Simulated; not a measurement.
An input meant for BH₂Br (charge 0, singlet).

```yaml
crystal:
  periodic: [false, false, false]
  atoms:
    - {symbol: B, position_ang: [0.102182, 0.169236, -0.000518]}
    - {symbol: H, position_ang: [1.287630, 0.099098, 0.015754]}
    - {symbol: H, position_ang: [-0.511973, 1.185563, -0.019609]}
    - {symbol: Br, position_ang: [-0.877840, -1.453897, 0.004373]}
basis:
  gaussian: {orbitals: def2-mTZVPP}
magnetization: {spin_polarized: true, initial_magnetization: 1}
hamiltonian: {xc: {name: B3LYP}, dispersion: d3bjatm, pseudopotentials: {relativity: scalar}}
output: {forces: true}
```

```sh
$ dft run in.yaml --threads 4 --pin off --events-out ev --progress --plain --max-ram 3916MiB
```

Predict how the program answers.

The program refused the input. The number of unpaired electrons doesn't fit the electron count.
```
Error: a molecule whose nuclei and cores have a total charge of 42 cannot have a net charge of 0 together with 1 unpaired electrons
```

Timing: the run behind this (4 atoms in its input) lasted 0.05 s of wall time on 4 threads of Intel Xeon at 2.7 GHz. The host was shared, and the program was a development build.
